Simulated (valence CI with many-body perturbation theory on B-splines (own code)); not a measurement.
## Lr⁹⁷⁺: electric-dipole lines

Calculated by configuration interaction combined with many-body perturbation theory (CI+MBPT): four valence electrons over a frozen Dirac-Fock core [He], a basis of 11 s, 11 p, 9 d, 7 f, 5 g, 2 h, 1 i functions for each j, with the one-electron correlation potential Σ1 (screened to all orders), the two-electron term Σ2, the three-electron term Σ3, Breit, model QED; selected single and double excitations, second order for the rest (own B-spline code, finite nucleus).

The last digits are not significant, and no measured levels were compared; by estimate large intervals hold to a few tenths of a per cent, small ones and those within an open d or f shell to about a per cent. Among the levels kept, up to 260 cm⁻¹ of a level comes from second order outside the variational space, and about a tenth of that is noise between levels of different J, which matters for small intervals.

Lines 201 to 250 of 296 in falling wavelength, among levels below 32994 eV, chosen from the strongest by gf and those to the six lowest levels. Wavelengths and rates use the calculated energies. Electric multipoles are in the length gauge, E1 and E2 with the static RPA response of the core. Weak lines are less certain than strong ones. Lines between different terms over intervals too small for the method are left out, as are lines whose strength nearly cancels. The highest levels of a list are the least certain.

Levels are named by their leading jj configuration (3d3/2^4 stands for four electrons in 3d with j = 3/2), which in mixed levels can hold well under half, so a name can repeat and another be missing. Letters in brackets count levels of one name in rising energy.

| λ vac (nm) | Upper | Lower | A (s⁻¹) | S (a.u.) |
| --- | --- | --- | --- | --- |
| 0.06771 | (2s 2p1/2^2 4p1/2) J=1 | (2s^2 2p3/2^2) J=2 | 8.96e+08 | 4.12e-10 |
| 0.06723 | (2s^2 2p1/2 3p3/2) J=2 | (2s 2p1/2^2 2p3/2) J=1 | 7.81e+11 | 5.86e-07 |
| 0.06722 | (2s^2 2p1/2 3p3/2) J=1 | (2s 2p1/2^2 2p3/2) J=1 | 2.21e+11 | 9.93e-08 |
| 0.06671 | (2s^2 2p1/2 3p3/2) J=2 | (2s 2p1/2^2 2p3/2) J=2 | 1.76e+11 | 1.29e-07 |
| 0.06670 | (2s^2 2p1/2 3p3/2) J=1 | (2s 2p1/2^2 2p3/2) J=2 | 9.51e+10 | 4.18e-08 |
| 0.06510 | (2s 2p1/2^2 3d3/2) J=1 | (2s 2p1/2^2 2p3/2) J=1 | 8.09e+14 | 3.31e-04 |
| 0.06509 | (2s 2p1/2^2 3d3/2) J=2 | (2s 2p1/2^2 2p3/2) J=1 | 7.22e+13 | 4.91e-05 |
| 0.06462 | (2s 2p1/2^2 3d3/2) J=1 | (2s 2p1/2^2 2p3/2) J=2 | 1.71e+14 | 6.82e-05 |
| 0.06461 | (2s 2p1/2^2 3d3/2) J=2 | (2s 2p1/2^2 2p3/2) J=2 | 9.67e+14 | 6.43e-04 |
| 0.06458 | (2s^2 2p1/2 3d3/2) J=2 | (2s^2 2p1/2 2p3/2) J=2 | 9.24e+14 | 6.14e-04 |
| 0.06453 | (2s^2 2p1/2 3d3/2) J=2 | (2s^2 2p1/2 2p3/2) J=1 | 1.04e+14 | 6.87e-05 |
| 0.06448 | (2s^2 2p1/2 3d3/2) J=1 | (2s^2 2p1/2 2p3/2) J=2 | 1.66e+14 | 6.60e-05 |
| 0.06444 | (2s^2 2p1/2 3d3/2) J=1 | (2s^2 2p1/2 2p3/2) J=1 | 8.61e+14 | 3.41e-04 |
| 0.06347 | (2s 2p1/2^2 3d5/2) J=2 | (2s 2p1/2^2 2p3/2) J=1 | 5.37e+15 | 3.39e-03 |
| 0.06325 | (2s 2p1/2^2 3p3/2) J=2 | (2s^2 2p1/2 2p3/2) J=2 | 2.29e+13 | 1.43e-05 |
| 0.06321 | (2s 2p1/2^2 3p3/2) J=2 | (2s^2 2p1/2 2p3/2) J=1 | 2.01e+14 | 1.25e-04 |
| 0.06320 | (2s 2p1/2^2 3p3/2) J=1 | (2s^2 2p1/2 2p3/2) J=2 | 2.81e+11 | 1.05e-07 |
| 0.06316 | (2s 2p1/2^2 3p3/2) J=1 | (2s^2 2p1/2 2p3/2) J=1 | 5.54e+11 | 2.07e-07 |
| 0.06308 | (2s 2p1/2^2 3d5/2) J=3 | (2s 2p1/2^2 2p3/2) J=2 | 6.01e+15 | 5.21e-03 |
| 0.06300 | (2s 2p1/2^2 3d5/2) J=2 | (2s 2p1/2^2 2p3/2) J=2 | 5.50e+14 | 3.40e-04 |
| 0.06299 | (2s^2 2p1/2 3d5/2) J=3 | (2s^2 2p1/2 2p3/2) J=2 | 6.02e+15 | 5.20e-03 |
| 0.06299 | (2s^2 2p1/2 3d5/2) J=2 | (2s^2 2p1/2 2p3/2) J=2 | 5.95e+14 | 3.67e-04 |
| 0.06295 | (2s^2 2p1/2 3d5/2) J=2 | (2s^2 2p1/2 2p3/2) J=1 | 5.28e+15 | 3.25e-03 |
| 0.05610 | (2p3/2^4) J=0 | (2s 2p1/2^2 2p3/2) J=1 | 2.50e+07 | 2.18e-12 |
| 0.05603 | (2s 2p3/2^3) J=1 | (2s^2 2p1/2^2) J=0 | 8.62e+06 | 2.25e-12 |
| 0.05261 | (2s^2 2p3/2 3p1/2) J=2 | (2s 2p1/2^2 2p3/2) J=1 | 7.70e+12 | 2.77e-06 |
| 0.05261 | (2s^2 2p3/2 3p1/2) J=1 | (2s 2p1/2^2 2p3/2) J=1 | 2.52e+12 | 5.44e-07 |
| 0.05229 | (2s^2 2p3/2 3p1/2) J=2 | (2s 2p1/2^2 2p3/2) J=2 | 4.41e+12 | 1.56e-06 |
| 0.05229 | (2s^2 2p3/2 3p1/2) J=1 | (2s 2p1/2^2 2p3/2) J=2 | 8.02e+12 | 1.70e-06 |
| 0.05224 | (2s 2p1/2 2p3/2 3s) J=2 [a] | (2s 2p1/2^2 2p3/2) J=1 | 3.09e+12 | 1.09e-06 |
| 0.05213 | (2s 2p1/2 2p3/2 3s) J=1 [a] | (2s 2p1/2^2 2p3/2) J=1 | 5.07e+11 | 1.06e-07 |
| 0.05205 | (2s 2p1/2 2p3/2 3s) J=2 [b] | (2s 2p1/2^2 2p3/2) J=1 | 2.89e+13 | 1.01e-05 |
| 0.05192 | (2s 2p1/2 2p3/2 3s) J=2 [a] | (2s 2p1/2^2 2p3/2) J=2 | 1.32e+14 | 4.57e-05 |
| 0.05184 | (2s 2p1/2 2p3/2 3s) J=3 | (2s 2p1/2^2 2p3/2) J=2 | 2.50e+14 | 1.20e-04 |
| 0.05184 | (2s 2p1/2 2p3/2 3s) J=1 [b] | (2s 2p1/2^2 2p3/2) J=1 | 1.94e+14 | 4.00e-05 |
| 0.05183 | (2s 2p1/2 2p3/2 3s) J=0 | (2s 2p1/2^2 2p3/2) J=1 | 2.39e+14 | 1.64e-05 |
| 0.05182 | (2s 2p1/2 2p3/2 3s) J=1 [a] | (2s 2p1/2^2 2p3/2) J=2 | 2.07e+14 | 4.26e-05 |
| 0.05181 | (2s^2 2p1/2 3s) J=1 | (2s^2 2p1/2^2) J=0 | 2.17e+14 | 4.46e-05 |
| 0.05180 | (2s 2p1/2 2p3/2 3s) J=2 [c] | (2s 2p1/2^2 2p3/2) J=1 | 1.92e+14 | 6.60e-05 |
| 0.05179 | (2s 2p1/2 2p3/2 3s) J=1 [c] | (2s 2p1/2^2 2p3/2) J=1 | 5.41e+13 | 1.11e-05 |
| 0.05173 | (2s 2p1/2 2p3/2 3s) J=2 [b] | (2s 2p1/2^2 2p3/2) J=2 | 1.08e+14 | 3.70e-05 |
| 0.05156 | (2s^2 2p3/2 3s) J=2 | (2s^2 2p1/2 2p3/2) J=2 | 1.48e+14 | 5.00e-05 |
| 0.05153 | (2s^2 2p3/2 3s) J=2 | (2s^2 2p1/2 2p3/2) J=1 | 1.41e+14 | 4.75e-05 |
| 0.05153 | (2s^2 2p3/2 3s) J=1 | (2s^2 2p1/2 2p3/2) J=2 | 2.40e+14 | 4.87e-05 |
| 0.05153 | (2s 2p1/2 2p3/2 3s) J=1 [b] | (2s 2p1/2^2 2p3/2) J=2 | 2.31e+11 | 4.69e-08 |
| 0.05150 | (2s^2 2p3/2 3s) J=1 | (2s^2 2p1/2 2p3/2) J=1 | 5.57e+13 | 1.13e-05 |
| 0.05149 | (2s 2p1/2 2p3/2 3s) J=2 [c] | (2s 2p1/2^2 2p3/2) J=2 | 3.57e+11 | 1.20e-07 |
| 0.05148 | (2s 2p1/2 2p3/2 3s) J=1 [c] | (2s 2p1/2^2 2p3/2) J=2 | 1.21e+12 | 2.44e-07 |
| 0.05096 | (2s^2 2p1/2 4p1/2) J=1 | (2s 2p1/2^2 2p3/2) J=1 | 2.17e+11 | 4.25e-08 |
| 0.05090 | (2s^2 2p1/2 4p1/2) J=0 | (2s 2p1/2^2 2p3/2) J=1 | 5.25e+11 | 3.42e-08 |

Time and hardware: the run behind this took 2.9 min of wall time on one thread of Arm Neoverse V1. The host was shared, so the time is rough.
